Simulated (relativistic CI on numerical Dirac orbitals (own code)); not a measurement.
# Line list: Forbidden lines, Og⁵³⁺

Calculated at this level of theory: Dirac-Coulomb-Breit CI, KLI orbitals optimised for each configuration, model QED (radiative potential, 1s self-energy scaled to tabulated hydrogen-like ionisation energies up to Z = 110 and extrapolated), unscaled Slater integrals (own radial code, finite nucleus).

CI space (outside the closed core [Kr] 4d10): 4f¹⁴5s²5p³, 4f¹⁴5s²5p²5d, 4f¹⁴5s5p⁴, 4f¹⁴5s²5p5d², 4f¹⁴5p⁵, 4f¹⁴5s²5p²5f, 4f¹⁴5s5p³5d, 4f¹⁴5s²5p²5g, 4f¹⁴5s²5p5f², 4f¹⁴5s5p³5f, 4f¹⁴5p³5d², 4f¹²5s²5p⁵, 4f¹⁴5s²5p5d5f, 4f¹⁴5s5p³5g, 4f¹⁴5s²5p²6s, 4f¹⁴5s²5p5g². Levels of other configurations are missing.

| λ vac (Å) | Lower | Upper | Type | A (s⁻¹) | log gf |
| --- | --- | --- | --- | --- | --- |
| 31.528 | 4f¹⁴5s²5p³ ²P°3/2 [1] | 4f¹⁴5s²5p³ ²P°1/2 [6] | E2 | 2.08e+08 | -4.21 |
| 31.528 | 4f¹⁴5s²5p³ ²P°3/2 [1] | 4f¹⁴5s²5p³ ²P°1/2 [6] | M1 | 2.16e+08 | -4.19 |
| 31.729 | 4f¹⁴5s²5p²5d ⁴D7/2 [19] | 4f¹⁴5s²5p²5d ⁴F9/2 [102] | M1 | 1.30e+08 | -3.71 |
| 32.109 | 4f¹⁴5s²5p³ ²P°3/2 [1] | 4f¹⁴5s²5p³ ²D°5/2 [5] | M1 | 6.81e+07 | -4.20 |
| 32.109 | 4f¹⁴5s²5p³ ²P°3/2 [1] | 4f¹⁴5s²5p³ ²D°5/2 [5] | E2 | 2.66e+08 | -3.61 |
| 32.148 | 4f¹⁴5s²5p²5d ²G9/2 [21] | 4f¹⁴5s²5p²5d ⁴F9/2 [102] | E2 | 1.44e+08 | -3.65 |
| 32.148 | 4f¹⁴5s²5p²5d ²G9/2 [21] | 4f¹⁴5s²5p²5d ⁴F9/2 [102] | M1 | 1.71e+08 | -3.58 |
| 32.490 | 4f¹⁴5s²5p³ ²P°3/2 [1] | 4f¹⁴5s²5p³ ⁴S°3/2 [4] | E2 | 7.55e+07 | -4.32 |
| 32.490 | 4f¹⁴5s²5p³ ²P°3/2 [1] | 4f¹⁴5s²5p³ ⁴S°3/2 [4] | M1 | 4.07e+08 | -3.59 |
| 32.842 | 4f¹⁴5s²5p²5d ²D5/2 [3] | 4f¹⁴5s²5p²5d ²G9/2 [21] | E2 | 1.33e+08 | -3.67 |
| 33.291 | 4f¹⁴5s²5p²5d ²D5/2 [3] | 4f¹⁴5s²5p²5d ⁴D7/2 [19] | M1 | 2.37e+08 | -3.50 |

Terms are leading LS components. Brackets give the number of a level in order of energy, since labels repeat. The list gives strong lines, with weight on those to low levels, among the lowest 200 of 872 levels, so that lines to higher ones, which can be the strongest, are missing. Levels whose partners in the same complex of configurations lie outside the list can be far off, and so can their lines. Rates are taken at the computed energies, electric ones in the length gauge.

At this charge energies of transitions that change n are usually good to better than 1 %, and those within a shell (Δn = 0) to a few per cent.

LS names give the leading component of a level, which can be under half, so a name can repeat, a term be missing and a line seem to break the LS rules.

The calculation behind this needed 0.89 s of wall time on one thread (processor not recorded).
